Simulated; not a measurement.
Values are calculated unless marked as measured or tabulated.
Q: Coulomb parameter of the 4f shell of the samarium ion Sm2+ in the model configuration [Xe] 4f4 6p2, as a second difference U = [E(n + 0.25) + E(n - 0.25) - 2 E(n)] / (0.25)^2 with all orbitals relaxed. "Bare": the charge of the atom changes with n. "Screened": the 6p shell takes up the change at fixed total charge, which measures U(4f,4f) + U(6p,6p) - 2 U(4f,6p). Level of theory: Dirac Kohn-Sham, PBE, spin-unpolarised, spherical densities, point nucleus; open shells are shared between the two j in proportion to 2j + 1 (a radial shooting solver on a logarithmic mesh with Libxc functionals). Estimate both.

A: U(bare) = 18.553 eV, U(screened by 6p) = 9.685 eV.

Run times: 5 timed runs behind this took 0.14 s of wall time each, on one thread (processor not recorded).
